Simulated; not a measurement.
Sg0.25+, configuration [Rn] 5f14 7s2 6d(up 2.75, down 1) (fractional occupations, a model configuration).

Method: scalar-relativistic Kohn-Sham, r2SCAN, spin-polarised, spherical densities, finite nucleus; meta-GGA in the generalised Kohn-Sham scheme; Fermi nuclear charge, rms radius 5.97 fm (estimated from 0.836 A^(1/3) + 0.57 fm); computed with a radial shooting solver on a logarithmic mesh with Libxc functionals.

Energy parts (eV):
part                       energy
total                 -1100956.67
kinetic                1394896.51
electron-nucleus      -2878290.58
Hartree                 399144.21
exchange-correlation    -16706.80

Orbitals (lengths in bohr, moments of r in powers of bohr; <r^-3> diverges for s and p1/2):
orbital  occ.  eigenvalue (eV)  <r^-3>       <r^4>
1s down     1        -165872.4       -   8.802e-08
1s up       1        -165872.4       -   8.802e-08
2s up       1        -32922.71       -  0.00001112
2s down     1        -32922.65       -  0.00001112
2p up       3        -25658.17   89280  0.00001217
2p down     3        -25658.12   89280  0.00001217
3s up       1        -8698.831       -   0.0003922
3s down     1        -8698.830       -   0.0003922
3p up       3        -6738.023   22980   0.0005381
3p down     3        -6738.021   22980   0.0005381
3d up       5        -5400.094    2177   0.0004281
3d down     5        -5400.068    2177   0.0004281
4s up       1        -2410.702       -    0.007422
4s down     1        -2410.672       -    0.007422
4p up       3        -1773.133    6507     0.01133
4p down     3        -1773.113    6507     0.01133
4d up       5        -1260.855   577.3     0.01386
4d down     5        -1260.825   577.3     0.01386
4f up       7        -764.2405   134.4     0.01326
4f down     7        -764.2100   134.4     0.01326
5s up       1        -587.1388       -      0.1153
5s down     1        -587.0392       -      0.1153
5p up       3        -380.3629    1743      0.2017
5p down     3        -380.2876    1742      0.2017
5d up       5        -199.0746   133.8      0.3672
5d down     5        -199.0195   133.7      0.3667
6s up       1         -94.4595       -       2.490
6s down     1         -94.0870       -       2.439
6p up       3         -43.9389   288.6       6.850
6p down     3         -42.9824   295.3       6.633
5f up       7         -32.4976   19.76       1.478
5f down     7         -32.3115   19.86       1.432
7s up       1          -9.2073       -       137.1
7s down     1          -8.2228       -       162.3
6d up    2.75          -6.1430   9.488       69.52
6d down     1          -4.8535   9.233       86.15

The highest occupied level is 6d down at -4.854 eV. The density falls to 0.001 e/bohr^3 at r = 4.70 bohr. Summed over all electrons, <r^2> = 81.50 bohr^2, which gives a Langevin (diamagnetic) susceptibility term of -64.5 x 10^-6 cm^3/mol. The electron density at the nucleus is 2.34e+07 e/bohr^3 (large components only).

Time and hardware: the calculation behind this took 0.3 s on one thread (processor not recorded).
